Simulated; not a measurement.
The numbers below are computed, except where a source is named.
Pt3+, configuration [Kr] 4d10 4f14 5s1 5p6 5d7 6d1 (not the ground configuration). Level of theory: Dirac Kohn-Sham, PBE, spin-unpolarised, spherical densities, point nucleus; open shells fill j = l - 1/2 first (a radial shooting solver on a logarithmic mesh with Libxc functionals).

Radial electron density D(r) = 4 pi r^2 rho(r):

```
   r/bohr * D(r) (the largest magnitude, 144, reaches the edge; | marks zero)
0.0008766 |  *
 0.001029 |   *
 0.001198 |    *
 0.001405 |     *
 0.001636 |       *
  0.00192 |         *
 0.002235 |           *
 0.002623 |              *
 0.003053 |                *
 0.003583 |                    *
 0.004171 |                       *
 0.004895 |                           *
 0.005699 |                               *
 0.006688 |                                   *
 0.007785 |                                      *
 0.009136 |                                        *
  0.01064 |                                          *
  0.01248 |                                          *
  0.01453 |                                         *
  0.01705 |                                       *
  0.02001 |                                     *
   0.0233 |                                     *
  0.02734 |                                      *
  0.03182 |                                          *
  0.03735 |                                               *
  0.04348 |                                                   *
  0.05102 |                                                      *
   0.0594 |                                                     *
   0.0697 |                                                 *
  0.08115 |                                            *
  0.09523 |                                          *
   0.1109 |                                            *
   0.1301 |                                                 *
   0.1514 |                                                  *
   0.1777 |                                             *
   0.2069 |                                    *
   0.2428 |                            *
   0.2827 |                           *
   0.3317 |                              *
   0.3862 |                                *
   0.4532 |                             *
   0.5318 |                     *
   0.6191 |              *
   0.7265 |         *
   0.8458 |       *
   0.9925 |      *
    1.155 |     *
    1.356 |   *
    1.579 |  *
    1.852 |*
    2.157 |*
    2.531 *
    2.946 *
    3.457 *
    4.025 *
    4.723 *
    5.499 *
    6.453 *
    7.512 *
    8.815 *
    10.26 *
```

D(r) has 4 maxima, at r = 0.0116, 0.0527, 0.147, 0.383 bohr, and minima at 0.0227, 0.0945, 0.272 bohr, inside which lie 2.03, 11.07, 30.02 electrons.

Time and hardware: the calculation behind this took 0.2 s of wall time on one thread (processor not recorded).
